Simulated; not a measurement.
Md2+, 99 electrons, occupied as [Rn] 5f13 (the NIST ground configuration).

Calculated with a radial shooting solver on a logarithmic mesh with Libxc functionals: scalar-relativistic Kohn-Sham, PBEsol, spin-polarised, spherical densities, point nucleus; open shells are filled with parallel spins first (spin-orbit coupling, left out, can overturn this in heavy ions); hard spherical wall at 12 bohr.

Energy parts (eV):
| part | energy |
|---|---|
| total | -969951.20 |
| kinetic | 1199384.91 |
| electron-nucleus | -2508899.77 |
| Hartree | 354612.98 |
| exchange-correlation | -15049.32 |

Orbitals (lengths in bohr, moments of r in powers of bohr; r(max) is where P^2 peaks):
orbital	occ.	eigenvalue (eV)	<r>	r(max)	<1/r>
1s up	1	-146661.6	0.01177	0.006743	148.1
1s down	1	-146661.6	0.01177	0.006743	148.1
2s up	1	-28466.61	0.04939	0.04144	34.90
2s down	1	-28466.60	0.04939	0.04144	34.90
2p up	3	-22706.32	0.04751	0.03660	27.26
2p down	3	-22706.31	0.04751	0.03660	27.26
3s up	1	-7402.508	0.1279	0.1182	12.70
3s down	1	-7402.362	0.1279	0.1182	12.70
3p up	3	-5839.387	0.1346	0.1237	10.60
3p down	3	-5839.231	0.1346	0.1237	10.60
3d up	5	-4690.211	0.1231	0.1016	9.711
3d down	5	-4690.086	0.1231	0.1016	9.711
4s up	1	-1992.914	0.2744	0.2622	5.562
4s down	1	-1992.816	0.2744	0.2623	5.562
4p up	3	-1485.289	0.3004	0.2855	4.738
4p down	3	-1485.204	0.3004	0.2855	4.738
4d up	5	-1047.497	0.3103	0.2880	4.272
4d down	5	-1047.401	0.3103	0.2880	4.272
4f up	7	-607.4665	0.2996	0.2457	3.932
4f down	7	-607.3226	0.2995	0.2458	3.932
5s up	1	-470.4103	0.5551	0.5323	2.580
5s down	1	-469.9818	0.5550	0.5322	2.581
5p up	3	-307.2222	0.6321	0.5982	2.177
5p down	3	-306.6860	0.6319	0.5981	2.178
5d up	5	-156.6384	0.7296	0.6662	1.829
5d down	5	-156.0317	0.7295	0.6660	1.830
5f up	7	-20.6176	1.074	0.8047	1.251
5f down	6	-20.0517	1.080	0.8047	1.247
6s up	1	-77.3997	1.225	1.116	1.086
6s down	1	-76.8900	1.227	1.116	1.084
6p up	3	-40.4497	1.570	1.372	0.8218
6p down	3	-40.1012	1.574	1.374	0.8192
6d up	0	-12.9653	2.614	2.072	0.4822
6d down	0	-12.8402	2.632	2.084	0.4787
7s up	0	-15.8396	3.162	2.812	0.3957
7s down	0	-15.7657	3.171	2.821	0.3945
7p up	0	-9.9279	4.230	3.804	0.2939
7p down	0	-9.8886	4.243	3.817	0.2930

The highest occupied level is 5f down at -20.052 eV. Summed over all electrons, <r^2> = 51.86 bohr^2, which gives a Langevin (diamagnetic) susceptibility term of -41.1 x 10^-6 cm^3/mol. The pressure on the wall is 2.75e-08 GPa.

The calculation behind this took 0.49 s of wall time on one thread (processor not recorded).
